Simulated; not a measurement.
Compare A (`B[SiH2][SiH](C)N`) with its isomer B (`NB([SiH3])C[SiH3]`).

Computed with an electronic-structure code on PBE0-D4/def2-TZVP structures; ΔE is electronic, products minus reactants. CCSD(T)/CBS is the MP2 limit (def2-TZVPP, def2-QZVPP) plus CCSD(T) − MP2 in def2-TZVPP, frozen cores. DFT in def2-TZVPP. B3LYP here is the variant with VWN-RPA as its local correlation; programs differ in this. Each species was taken in one conformer, which may not be the lowest.

Which is lower in electronic energy at CCSD(T)/CBS, and by how much? (Best estimate.)

The calculation gave: B, by 26.1 kcal/mol.

Give E(B) − E(A) in kcal/mol with PBE0-D4, B3LYP, CCSD(T)/def2-TZVPP, PBE-D4, ωB97M-V, MP2/def2-TZVPP, CCSD/def2-TZVPP. (Best estimate.)

The calculation gave: PBE0-D4 -25.8, B3LYP -26.3, CCSD(T)/def2-TZVPP -27.1, PBE-D4 -25.4, ωB97M-V -27.8, MP2/def2-TZVPP -28.2, CCSD/def2-TZVPP -26.9. None reverses the order clearly.

Largest T1 diagnostic: 0.014.

In def2-TZVPP, CCSD(T) changes the Hartree–Fock value by −1.3 kcal/mol (the triples alone add −0.3 kcal/mol) and MP2 changes it by −2.3 kcal/mol.

Wall-clock times of runs on species here (15 atoms): PBE-D4/def2-TZVPP single point (2 runs), 1.4 to 1.6 s each; CCSD(T)/def2-TZVPP single point (2 runs), 4 to 4.3 min each. They ran on 4 threads of AMD EPYC 9R45. The hosts were shared with other jobs. The program was a development build.
